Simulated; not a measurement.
Results of a calculation; reference values are marked as such.
All-electron atom: Fm26+ in [Xe] 4f14 5d6.

Code: a radial shooting solver on a logarithmic mesh with Libxc functionals. Model: scalar-relativistic Kohn-Sham, PBEsol, spin-polarised, spherical densities, finite nucleus; open shells are filled with parallel spins first (spin-orbit coupling, left out, can overturn this in heavy ions); Fermi nuclear charge, rms radius 5.89 fm (estimated from 0.836 A^(1/3) + 0.57 fm).

Energy parts (hartree):
total: -34424.8919
kinetic: 42111.1914
electron-nucleus: -86739.3812
Hartree: 10717.6755
exchange-correlation: -514.3776

Orbitals (lengths in bohr, moments of r in powers of bohr; <r^-3> diverges for s and p1/2; r(max) is where P^2 peaks; r(90%) holds 90 % of the orbital's charge):
orbital  occ.  eigenvalue (hartree)  <r^-3>    r(max)  r(90%)
1s up       1             -5262.700       -  0.006922  0.0225
1s down     1             -5262.699       -  0.006922  0.0225
2s up       1             -1037.477       -   0.04226  0.0790
2s down     1             -1037.427       -   0.04226  0.0790
2p up       3             -839.1467   68300   0.03708  0.0789
2p down     3             -839.1025   68300   0.03708  0.0789
3s up       1             -287.3649       -    0.1203   0.191
3s down     1             -287.3404       -    0.1204   0.191
3p up       3             -233.3172   17150    0.1253   0.204
3p down     3             -233.2912   17150    0.1253   0.204
3d up       5             -192.3345    1753    0.1028   0.193
3d down     5             -192.2953    1753    0.1028   0.193
4s up       1             -94.49668       -    0.2664   0.398
4s down     1             -94.45075       -    0.2665   0.398
4p up       3             -76.80509    4764    0.2887   0.437
4p down     3             -76.76155    4762    0.2887   0.437
4d up       5             -61.14124   453.2    0.2906   0.460
4d down     5             -61.08969   453.3    0.2907   0.460
4f up       7             -45.38690   105.6    0.2474   0.459
4f down     7             -45.33385   105.7    0.2475   0.458
5s up       1             -39.41103       -    0.5344   0.766
5s down     1             -39.20943       -    0.5333   0.765
5p up       3             -33.31107    1408    0.5913   0.849
5p down     3             -33.08066    1417    0.5902   0.849
5d up       5             -27.38542   127.5    0.6408   0.936
5d down     1             -27.14693   127.9    0.6398   0.937

The highest occupied level is 5d down at -738.71 eV. The density falls to 0.001 e/bohr^3 at r = 1.55 bohr. The spin density at the nucleus is -165.6 e/bohr^3 (1s -6.7, 2s -46.1, 3s 6.5, 4s 33.3, 5s -152.5). The electron density at the nucleus is 1.366e+07 e/bohr^3 (large components only). Spin moment in Bohr magnetons: 4.

Timing: the run behind this took 0.28 s of wall time on one thread (processor not recorded).
